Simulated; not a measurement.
Reactions of `FBC(F)Cl`.

Calculated with an electronic-structure code (gas phase, PBE0-D4/def2-TZVP geometries, no zero-point term in ΔE). CCSD(T)/CBS is the MP2 limit (def2-TZVPP, def2-QZVPP) plus CCSD(T) − MP2 in def2-TZVPP, frozen cores. This one scheme is used for every species. For Br, Se outer-core shells are correlated without core-valence functions, which leaves a few kJ/mol of doubt a bond. Scalar relativity is left out up to krypton. One conformer a species, not always the lowest.

**Question.** Order these by ΔE at CCSD(T)/CBS, lowest first. (Estimate.)
A. `FBC(F)Cl` + CH₃NH₂ → `CNBF` + `FCCl`
B. `FBC(F)Cl` + `FB(F)Br` → `FBB(F)F` + `FC(Cl)Br`
C. `FBC(F)Cl` + `OBS` → `FBS` + `OBC(F)Cl`
D. `FBC(F)Cl` + H₂Se → `FB[SeH]` + `FCCl`
E. `FBC(F)Cl` + `N=C(N)F` → `N=C(N)BF` + `FC(F)Cl`
F. `FBC(F)Cl` + `N=C=O` → `O=C=NBF` + `FCCl`

**Answer.** A (-34.8 kcal/mol), F (-28.1 kcal/mol), D (-18.1 kcal/mol), C (-4.4 kcal/mol), E (+0.3 kcal/mol), B (+38.6 kcal/mol).

Largest T1 diagnostic: 0.018, for `N=C=O`.

Wall-clock times of runs on species here: PBE0-D4/def2-TZVP vibrational analysis (17 runs), 4.5 s to 2.3 min each. They ran on 2 to 4 threads of various AMD EPYC and Arm Neoverse processors (where recorded). Some shared hosts; development build.
